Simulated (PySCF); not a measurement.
The complex [Cu(NCH)6]2+ (charge +2) contains Cu(II), shell d9. The structure is a PBE0-D3(BJ)/def2-SVP, IEF-PCM water geometry optimised for multiplicity 2; coordination octahedral, point group C2v, metal–donor distances 2.02–2.29 Å.

```
19

Cu    0.0000    0.0000    0.0000
N     0.0020    0.0020    2.2953
C     0.0102    0.0102    3.4451
H     0.0176    0.0176    4.5311
N     0.0020    0.0020   -2.2953
C     0.0102    0.0102   -3.4451
H     0.0176    0.0176   -4.5311
N     2.0254    0.0018    0.0000
C     3.1718    0.0029    0.0000
H     4.2596    0.0041    0.0000
N    -2.0249    0.0015    0.0000
C    -3.1713    0.0024    0.0000
H    -4.2592    0.0035    0.0000
N     0.0018    2.0254    0.0000
C     0.0029    3.1718    0.0000
H     0.0041    4.2596    0.0000
N     0.0015   -2.0249    0.0000
C     0.0024   -3.1713    0.0000
H     0.0035   -4.2592    0.0000
```

Method (PySCF 2.14, density fitting): CASSCF(9,5) with orbitals averaged over all microstates of the shell, strongly contracted NEVPT2 on the averaged canonical orbitals; basis x2c-TZVPall on the metal, x2c-SVPall elsewhere; spin-free X2C; IEF-PCM water; spin-orbit coupling by state interaction with the mean-field operator over all roots.

Question: What is the ground state?

Answer: 2B2 (from 2Eg) (S = 1/2, orbital degeneracy 1), with 6.0 electrons in the lower (t2g-type) set and 3.0 in the upper (eg-type) set, by NEVPT2.

Question: Where do the spin-allowed transitions within the shell lie?

Answer: By NEVPT2: 2A1 (from 2Eg) at 6113 cm⁻¹ (1636 nm); 2A1 (from 2T2g) at 11878 cm⁻¹ (842 nm); 2B1 (from 2T2g) at 12414 cm⁻¹ (806 nm); 2A2 (from 2T2g) at 12415 cm⁻¹ (805 nm). All are electric-dipole forbidden at this geometry.

Question: What ligand-field parameters describe the result?

Answer: At NEVPT2 level: orbital energies 0, 0, 537, 6302, 12415 cm⁻¹; 10Dq = 9179 cm⁻¹ (difference of the means of the two sets); ζ = 807 cm⁻¹ (free ion 818).

Question: What are the magnetic parameters?

Answer: The ground doublet has g = 2.106, 2.106, 2.477. μeff is 1.98 μB at 300 K and 1.94 μB at 10 K; the spin-only value is 1.73 μB.

NEVPT2 lifts 2A1 (from 2T2g) from 8727 to 11878 cm⁻¹; on the d shell alone it tends to overshoot states that fill the eg-type orbitals.

The job took 39 s on one thread of Arm Neoverse V2 (shared host), with 246 basis functions and a peak of 1.2 GiB, launched as `OMP_NUM_THREADS=1 python lf_run.py task.json out`.
